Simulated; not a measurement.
Species: Fm+. Configuration: [Rn] 5f12 7s1. All-electron calculation, non-relativistic Kohn-Sham, LDA (Slater exchange, Perdew-Wang correlation), spin-polarised, spherical densities, point nucleus; open shells are filled with parallel spins first (spin-orbit coupling, left out, can overturn this in heavy ions); relativity is left out, which matters for an element this heavy. Program: a radial shooting solver on a logarithmic mesh with Libxc functionals.

Normalised radial functions P(r) = r R(r), r in bohr:

| r | 5f down | 6d up |
|---|---|---|
| 0.001122 | 0.0000 | 0.0000 |
| 0.001546 | 0.0000 | 0.0000 |
| 0.002146 | 0.0000 | 0.0000 |
| 0.002955 | 0.0000 | 0.0001 |
| 0.004102 | 0.0000 | 0.0002 |
| 0.005649 | 0.0000 | 0.0006 |
| 0.007842 | 0.0001 | 0.0014 |
| 0.0108 | 0.0003 | 0.0034 |
| 0.01487 | 0.0008 | 0.0077 |
| 0.02065 | 0.0027 | 0.0171 |
| 0.02843 | 0.0082 | 0.0344 |
| 0.03947 | 0.0237 | 0.0638 |
| 0.05435 | 0.0612 | 0.1005 |
| 0.07485 | 0.1415 | 0.1261 |
| 0.1039 | 0.2866 | 0.1008 |
| 0.1431 | 0.4674 | -0.0033 |
| 0.1986 | 0.5752 | -0.1408 |
| 0.2735 | 0.4209 | -0.1595 |
| 0.3767 | -0.0686 | 0.0205 |
| 0.5229 | -0.7012 | 0.2417 |
| 0.7202 | -1.0545 | 0.2103 |
| 0.9997 | -0.9800 | -0.1057 |
| 1.377 | -0.6685 | -0.4503 |
| 1.911 | -0.3499 | -0.6294 |
| 2.632 | -0.1449 | -0.5998 |
| 3.625 | -0.0445 | -0.4396 |
| 5.032 | -0.0088 | -0.2352 |
| 6.929 | -0.0010 | -0.0827 |
| 9.619 | 0.0000 | -0.0152 |
| 13.25 | 0.0000 | -0.0013 |

5f down: eigenvalue -19.469 eV, 1 radial node at r = 0.363 bohr, <r> = 1.03 bohr, 90 % of the charge inside 1.63 bohr. 6d up (empty): eigenvalue -8.123 eV, 3 radial nodes at r = 0.142, 0.367, 0.911 bohr, <r> = 2.80 bohr, 90 % of the charge inside 4.39 bohr.

The calculation behind this took 0.39 s of wall time on one thread (processor not recorded).
